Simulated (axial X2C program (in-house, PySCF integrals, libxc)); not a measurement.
**DbB⁺: from the spin-free to the two-component result**

All values were computed with an axial X2C code built on PySCF integrals. Spin-free means the one-electron spin-free X2C Hamiltonian; two-component (2c) means X2C with spin–orbit coupling and atomic mean-field two-electron Coulomb and Gaunt terms, so the difference of the two also holds small scalar two-electron terms. Basis: Db dyall-cv3z [15s16p12d9f4g], B dyall-v3z [7s6p2d1f] (cores contracted in-house); Gaussian nuclei, density fitting, unrestricted open shells. Masses: Db 268 u (mass number), B 11.009 u.

Spin-free state: M_S = 3/2, Λ = 0 (beyond evenly filled blocks: σα, π+α, π-α); fragments Db+ + B.

| level | Re (Å) | ωe (cm⁻¹) | De (eV) | μ (D) |
| --- | --- | --- | --- | --- |
| HF | 2.150 | 528.8 | 1.277 | -0.34 |

Dipoles are positive if B is the positive end and refer to the centre of mass.

Two-component determinant lowest at the distance of the search:

Ω = 1/2 (⟨Sz⟩ = 2.46, ⟨Lz⟩ = -1.96 at HF); fragments Db+ + B.

```tsv
level	Re (Å)	ωe (cm⁻¹)	De (eV)	μ (D)
HF	2.099	671.7	1.560	-1.77
```

(1) From the two tables, how do the constants change at the HF level (2c against spin-free)?

The state is one determinant whose occupation by symmetry is held fixed; it was picked as the lowest of a PBE0 search that is not exhaustive. Dissociation energies refer to the lowest single-determinant-based atoms at the same level and basis. PBE0 can misorder states that lie within some tenths of an eV, so this need not be the ground state of the molecule. The nearest other spin-free determinant of the search, M_S = 5/2, Λ = 2, lies 0.28 eV up at the distance of the search. With several unpaired electrons one determinant need not be a pure state.

Answers

(1) At the HF level Re drops by 0.051 Å and ωe increases by 142.9 cm⁻¹; De is not compared, since the atomic limits differ or miss part of their spin–orbit lowering. The two determinants differ in configuration, so these shifts compare two states and are not the spin–orbit effect on one state.

Time and hardware: of two timed runs behind this (inputs of 2 atoms), the shorter took 5.1 s of wall time and the longer 12 s, on one thread of Arm Neoverse V1. The hosts were shared with other jobs.
